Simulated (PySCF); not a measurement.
This PySCF input asks for the NMR shieldings of SMILES C/C=C(/Cl)[Se][SiH2]C1CC1, C6H11ClSeSi; the geometry comes from GFN2-xTB.

```python
import basis_set_exchange as bse
import numpy as np
from pyscf import gto, dft
from pyscf.prop import nmr

atoms = """
C    -4.008155    0.003737   -1.604518
C    -3.586863   -0.293437   -0.207987
C    -2.328010   -0.420606    0.194744
Cl   -1.982438   -0.774156    1.853100
Se   -0.796605   -0.262533   -0.943005
Si    0.854158   -0.233148    0.656369
C     2.407127    0.079127   -0.352685
C     3.378734    1.138366    0.088620
C     3.738203   -0.299098    0.232369
H    -4.646430    0.885945   -1.622519
H    -4.577919   -0.832705   -2.007463
H    -3.140301    0.176394   -2.238952
H    -4.380175   -0.414150    0.518248
H     0.582911    0.852854    1.599730
H     0.897047   -1.533662    1.328090
H     2.312020   -0.047846   -1.426382
H     3.151149    1.700440    0.981649
H     3.878585    1.720325   -0.671497
H     4.489216   -0.711204   -0.424951
H     3.752598   -0.723965    1.224610
"""
names = dict.fromkeys(["C", "Cl", "Se", "Si", "H"], "pcSseg-1")
basis = {el: gto.basis.parse(bse.get_basis(n, elements=[el], fmt="nwchem")) for el, n in names.items()}
mol = gto.M(atom=atoms, basis=basis, charge=0, verbose=0)
mf = dft.RKS(mol, xc="PBE0")
mf.grids.level = 2
mf.grids.alignment = dft.numint.BLKSIZE   # the property module wants whole blocks of grid points
mf.conv_tol = 1e-9
mf.kernel()

calc = nmr.RKS(mf)   # GIAO
C = mf.mo_coeff
Co = C[:, mf.mo_occ > 0]
resp = mf.gen_response(singlet=True, hermi=2)
def vind(x):   # induced exchange potential for any number of trial vectors
    d = np.einsum("pi,xij,qj->xpq", C, 2 * x.reshape(-1, C.shape[1], Co.shape[1]), Co, optimize=True)
    return np.einsum("xpq,pi,qj->xij", resp(d - d.transpose(0, 2, 1)), C, Co, optimize=True).ravel()
mo1, _ = nmr.rhf.solve_mo1(calc, with_cphf=vind)
sigma = calc.kernel(mo1)
for i, s in enumerate(sigma):   # ppm
    w = np.linalg.eigvalsh((s + s.T) / 2)
    print("%2d %-2s iso %8.1f  s11 %8.1f  s22 %8.1f  s33 %8.1f" % (i, mol.atom_pure_symbol(i), w.mean(), *w))
```

**Question.** What are the results?

**Answer.** 
```
 0 C  iso    166.9  s11    154.5  s22    163.9  s33    182.2
 1 C  iso     52.5  s11    -57.5  s22     75.1  s33    139.8
 2 C  iso     48.4  s11    -42.8  s22     91.9  s33     96.0
 3 Cl iso    626.3  s11    428.2  s22    496.6  s33    953.9
 4 Se iso   1707.8  s11   1207.0  s22   1353.5  s33   2562.8
 5 Si iso    369.5  s11    333.9  s22    365.4  s33    409.3
 6 C  iso    194.8  s11    169.1  s22    185.7  s33    229.7
 7 C  iso    178.6  s11    149.3  s22    174.6  s33    212.0
 8 C  iso    180.6  s11    152.4  s22    176.9  s33    212.6
 9 H  iso     29.8  s11     25.5  s22     26.8  s33     37.0
10 H  iso     29.8  s11     25.6  s22     26.8  s33     37.0
11 H  iso     29.7  s11     23.8  s22     31.1  s33     34.1
12 H  iso     25.5  s11     22.1  s22     23.8  s33     30.7
13 H  iso     26.7  s11     21.6  s22     27.7  s33     30.9
14 H  iso     26.5  s11     21.1  s22     27.3  s33     31.1
15 H  iso     31.9  s11     23.1  s22     31.3  s33     41.4
16 H  iso     31.3  s11     25.3  s22     28.8  s33     39.9
17 H  iso     30.8  s11     25.1  s22     26.3  s33     41.2
18 H  iso     30.8  s11     24.9  s22     26.4  s33     41.3
19 H  iso     31.4  s11     25.2  s22     28.9  s33     40.2
```

These numbers come from an equivalent density-fitted implementation of the same equations, which agrees with the script to about 0.01 ppm for H and up to a few tenths of a ppm for heavy atoms, so last digits may differ.

Relativistic effects, spin–orbit coupling among them, are left out; they matter for Se and for the light atoms bonded to it.

Size and cost of the density-fitted run: 246 basis functions, 3.1 min wall time (2.5 min CPU) on 1 thread of an Intel Xeon, shared host; peak memory 1.2 GiB.
